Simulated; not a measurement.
The actinium ion Ac13+, configuration [Xe] 4f14 5d8.

Method: scalar-relativistic Kohn-Sham, BLYP, spin-polarised, spherical densities, finite nucleus; open shells are filled with parallel spins first (spin-orbit coupling, left out, can overturn this in heavy ions); Fermi nuclear charge, rms radius 5.6697 fm; computed with a radial shooting solver on a logarithmic mesh with Libxc functionals.

Energy parts (hartree):
total: -25644.8212
kinetic: 29743.5330
electron-nucleus: -63973.7247
Hartree: 9023.8558
exchange-correlation: -438.4853

Orbitals (lengths in bohr, moments of r in powers of bohr; r(max) is where P^2 peaks):
orbital  occ.  eigenvalue (hartree)      <r^2>       <r^4>    r(max)
1s up       1             -3939.961  0.0002873   2.334e-07  0.008618
1s down     1             -3939.961  0.0002873   2.334e-07  0.008618
2s up       1             -733.7789   0.004310  0.00003247   0.05080
2s down     1             -733.7643   0.004310  0.00003247   0.05080
2p up       3             -617.8505   0.003790  0.00002863   0.04302
2p down     3             -617.8380   0.003790  0.00002863   0.04302
3s up       1             -188.7351    0.02761    0.001149    0.1435
3s down     1             -188.7288    0.02761    0.001149    0.1435
3p up       3             -156.2489    0.02925    0.001338    0.1454
3p down     3             -156.2420    0.02924    0.001338    0.1454
3d up       5             -126.5297    0.02430    0.001030    0.1187
3d down     5             -126.5186    0.02430    0.001030    0.1187
4s up       1             -52.57840     0.1285     0.02364    0.3202
4s down     1             -52.56449     0.1285     0.02364    0.3203
4p up       3             -41.93540     0.1488     0.03235    0.3406
4p down     3             -41.92242     0.1488     0.03232    0.3407
4d up       5             -30.70934     0.1632     0.04114    0.3442
4d down     5             -30.69415     0.1631     0.04107    0.3442
4f up       7             -18.63336     0.1669     0.05026    0.3013
4f down     7             -18.61637     0.1666     0.04999    0.3013
5s up       1             -17.01320     0.5546      0.4280    0.6704
5s down     1             -16.94429     0.5533      0.4262    0.6695
5p up       3             -13.71258     0.6898      0.6689    0.7411
5p down     3             -13.63377     0.6889      0.6680    0.7401
5d up       5             -10.04494     0.9156       1.211    0.8347
5d down     3              -9.96267     0.9172       1.218    0.8340

The highest occupied level is 5d down at -271.10 eV. For comparison, the ionisation energy in NIST's Atomic Spectra Database is 279 eV (theoretical). In exact Kohn-Sham theory the highest level is minus the ionisation energy, but local and semilocal functionals leave it too shallow, through self-interaction and a potential that decays too fast; potentials with the right tail come closer.

Run time: the run behind this took 0.26 s on one thread (processor not recorded).
